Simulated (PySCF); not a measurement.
Al$_{2}$Br$_{6}$, singlet, at a GFN2-xTB geometry (such geometries of metal compounds can be far from the true shape). Base run: BLYP/cc-pVDZ run with PySCF.

The PySCF input:
```python
from pyscf import gto, scf, dft

mol = gto.M(
    atom='''
Al    1.766349   -0.015742   -0.034429
Al   -1.731907   -0.003355   -0.002372
Br    0.023208    1.743163   -0.035876
Br    2.719119    0.002993    1.990394
Br    2.664124   -0.041040   -2.084182
Br    0.011126   -1.761871    0.013627
Br   -2.647337    0.035334    2.039213
Br   -2.667156   -0.035588   -2.035338
''',
    basis='cc-pvdz',
    charge=0,
    spin=0,
    verbose=4,
)

mf = dft.RKS(mol)
mf.xc = 'blyp'
mf.kernel()
```

The base run was repeated with changes; each row names its change, and settings that it needs were set with it.

```tsv
change	ΔE vs base (mEh)	fitting functions
base	0.000	-
auxbasis = cc-pvqz-jkfit	-0.285	1604
auxbasis = even-tempered beta=1.6	-0.051	3190
auxbasis = autoaux	-0.135	2136
auxbasis = cc-pvdz-jkfit	-0.386	1250
auxbasis = default (with mf = mf.density_fit())	-0.386	1250
auxbasis = even-tempered beta=3.0	-350.7	1472
auxbasis = even-tempered beta=2.0	-0.302	2256
auxbasis = def2-svp-ri	-54728.9	886
auxbasis = cc-pvtz-ri	-58265.7	1240
```

A fitting set is made for a task (jfit for Coulomb, jkfit for Coulomb and exchange, ri for correlation) and for a family of orbital bases.
